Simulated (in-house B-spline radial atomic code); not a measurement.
**RPA and G0W0 on PBE: Po+**

Configuration [Xe] 4f14 5d10 6s2 6p3, highest spin, mean-field start PBE. Computed with an all-electron radial atomic-structure program (B-spline basis): all electrons, scalar-relativistic (spin-free one-electron X2C), finite nucleus, each spin shell either full or empty, empty states to l = 9 with an (l + 1/2)⁻⁴ tail; G0W0 by contour deformation at full frequency.

Without the two-electron picture change, the correlation of inner shells comes somewhat too large for so heavy an element.

Spin-orbit coupling, left out, splits p levels strongly here.

Command:
```bash
python run_gw.py task.json out
```
Settings (radii: box in bohr, nucleus in fm):
```
Z                        84
electrons                83
configuration            [Xe] 4f14 5d10 6s2 6p3
hamiltonian              x2c
method                   pbe,pbe
lmax                     9
rms_radius               5.5628
spin_polarised           True
box_radius               23.78
intervals                70
```

Cost of the run: 16 s on 1 thread of Arm Neoverse N1 (shared host).

Energies (hartree):

| term | value |
| --- | --- |
| mean-field total | -22197.78822 |
| Hartree-Fock functional on these orbitals | -22191.38581 |
| direct second order | -8.4948 |
| second-order exchange | 2.0995 |
| SOSEX correction | 1.9746 |

**Question.** What is the RPA correlation energy, and what remains with SOSEX?

**Answer.** RPA gives -7.4412 hartree (-2.44 eV per electron); RPA + SOSEX gives -5.4666, and the second-order doubles -6.3953 hartree (no singles). SOSEX takes back 27 % of the RPA value.

Quasi-particle levels (eV):

```json
{"level": "6p up", "occupied": "yes", "mean field": "-13.814", "Σx - vxc": "-3.98", "Σc": "?", "QP weight": "?", "G0W0": "?"}
{"level": "6s down", "occupied": "yes", "mean field": "-23.694", "Σx - vxc": "-2.65", "Σc": "-1.78", "QP weight": "0.872", "G0W0": "-28.123"}
{"level": "6p down", "occupied": "no", "mean field": "-11.693", "Σx - vxc": "5.43", "Σc": "-2.49", "QP weight": "0.907", "G0W0": "-8.755"}
```

G0W0 = mean field + (Σx - vxc) + Σc, with Σc (partial-wave tail included) taken at the quasi-particle energy. Only the outer levels were computed. Levels of low weight are left out.

**Question.** Where does G0W0 put 6p up?

**Answer.** At -18.115 eV, with Σc = -0.32 eV and a quasi-particle weight of 0.899. The tabulated removal energy is 19.3 ± 1.7 eV (NIST, semi-empirical); the calculation leaves out spin-orbit coupling, Breit and QED terms, and what these don't explain is the method's own error.
